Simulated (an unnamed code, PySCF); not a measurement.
C3H5N2, SMILES c1c[nH+]c[nH]1, charge +1. Atoms are numbered in the order given.

```xyz
10

C      0.0000     0.6843     0.9787
C      0.0000    -0.6843     0.9787
N      0.0000    -1.0735    -0.3442
C      0.0000     0.0000    -1.1394
N      0.0000     1.0735    -0.3442
H      0.0000     1.3991     1.7986
H      0.0000    -1.3991     1.7986
H      0.0000    -2.0370    -0.6776
H      0.0000     0.0000    -2.2284
H      0.0000     2.0370    -0.6776
```
Charge +1, spin multiplicity 1.

Geometry optimised at r2SCAN-D4/def2-SVP. The isomer is the one that the SMILES or the coordinates give; other isomers of the formula were not compared.

Two levels are set side by side: PBE-D3(BJ)/def2-SVP (unnamed code) and r2SCAN-D4/def2-SVP (unnamed code). Each level has its own optimised geometry; the coordinates shown are those of the second. Frequencies come from the Hessian of PySCF at each geometry. Differences are taken from unrounded values.

```
quantity                            r2SCAN-D4
----------------------------------  ---------
mean bond length (Å)                    1.210
bond C1–C2 (Å)                          1.369
bond C1–N5 (Å)                          1.379
bond C2–N3 (Å)                          1.379
bond N3–C4 (Å)                          1.336
bond C4–N5 (Å)                          1.336
bond C1–H6 (Å)                          1.088
bond C2–H7 (Å)                          1.088
bond N3–H8 (Å)                          1.020
bond C4–H9 (Å)                          1.089
bond N5–H10 (Å)                         1.020
highest harmonic wavenumber (cm⁻¹)       3599
mean harmonic wavenumber (cm⁻¹)          1555
zero-point energy (kcal/mol)            53.34
```

### Question
What does PBE-D3(BJ) give, and how far is it from r2SCAN-D4? (The exact figures need the calculation; the answer reports its results.)

### Answer

| quantity | PBE-D3(BJ) | PBE-D3(BJ) minus r2SCAN-D4 |
|---|---|---|
| mean bond length (Å) | 1.217 | 0.006 |
| bond C1–C2 (Å) | 1.377 | 0.008 |
| bond C1–N5 (Å) | 1.383 | 0.004 |
| bond C2–N3 (Å) | 1.383 | 0.004 |
| bond N3–C4 (Å) | 1.343 | 0.007 |
| bond C4–N5 (Å) | 1.343 | 0.007 |
| bond C1–H6 (Å) | 1.095 | 0.007 |
| bond C2–H7 (Å) | 1.095 | 0.007 |
| bond N3–H8 (Å) | 1.026 | 0.006 |
| bond C4–H9 (Å) | 1.096 | 0.007 |
| bond N5–H10 (Å) | 1.026 | 0.006 |
| highest harmonic wavenumber (cm⁻¹) | 3525 | -74 |
| mean harmonic wavenumber (cm⁻¹) | 1519 | -35 |
| zero-point energy (kcal/mol) | 52.13 | -1.21 |
